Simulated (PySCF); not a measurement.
**Finite-field polarisability of C⁺ (carbon, charge +1)**

[He] 2s2 2p1, 2P determinant. Calculation: PySCF 2.14, in x2c-TZVPPall with one added diffuse shell each of s, p, d type (6s4p3d1f, 40 functions); scalar relativity by spin-free X2C-1e. Frozen: 1s2. Energy changes in a uniform field (μhartree):

```tsv
axis	F (au)	HF	MP2	CCSD	CCSD(T)
x	0.0056	-99.449	-89.209	-88.338	-88.360
x	0.0112	-397.781	-357.023	-353.412	-353.496
y	0.0057	-99.316	-94.309	-90.898	-90.869
y	0.0114	-397.324	-377.324	-363.695	-363.578
```

By symmetry the remaining axis equals x.

Q: Derive α along x at CCSD(T) from the two fields.

A: With ΔE = −αF²/2 − γF⁴/24, α = −(16 ΔE(F) − ΔE(2F))/(6F²) = 5.635 bohr³.

Q: And the mean polarisability at each level?

A: The components xx, yy, zz at CCSD(T) are 5.635, 5.593, 5.635, the third axis being equal by symmetry to one of the two computed. Means: HF 6.266, MP2 5.727, CCSD 5.621, CCSD(T) 5.621 bohr³.
